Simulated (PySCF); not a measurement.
Input for PySCF:
```python
from pyscf import gto, scf, dft, solvent

mol = gto.M(
    atom='''
C     1.81815539   -1.52271211    0.43438274
Si    0.70852302   -0.01693817    0.31366907
F     1.41452284    1.21628932   -0.42105471
F     0.37555298    0.62081853    1.74284065
O    -0.65942314   -0.33761881   -0.44025391
Si   -2.16053365    0.04847183   -0.96228982
H     1.34471332   -2.32052755    0.99836799
H     2.74838559   -1.26997038    0.93444598
H     2.06525526   -1.91427978   -0.54758050
H    -3.02613060    0.05779392    0.21394556
H    -2.09940068    1.35377981   -1.61288779
H    -2.44890336   -1.04501474   -1.88593943
''',
    basis='6-31g',
    verbose=4,
)

mf = dft.RKS(mol)
mf.xc = 'pbe0'
mf = mf.PCM()
mf.with_solvent.method = 'IEF-PCM'
mf.with_solvent.eps = 7.4257
mf.kernel()
mf.analyze()
```

Task: Estimate the dipole moment that PBE0/6-31G, IEF-PCM(tetrahydrofuran) (PySCF) returns for this input.

Result: 3.02 D

Task: What number of basis functions does PBE0/6-31G, IEF-PCM(tetrahydrofuran) give?

Result: 74

Task: Predict the nuclear repulsion energy from PBE0/6-31G, IEF-PCM(tetrahydrofuran).

Result: 405.7335 Eh

Task: What HOMO energy does PBE0/6-31G, IEF-PCM(tetrahydrofuran) give?

Result: -9.08 eV

Task: Predict the total energy from PBE0/6-31G, IEF-PCM(tetrahydrofuran).

Result: -895.0418 Eh

Task: What is the computed HOMO-LUMO gap (PBE0/6-31G, IEF-PCM(tetrahydrofuran))?

Result: 9.41 eV
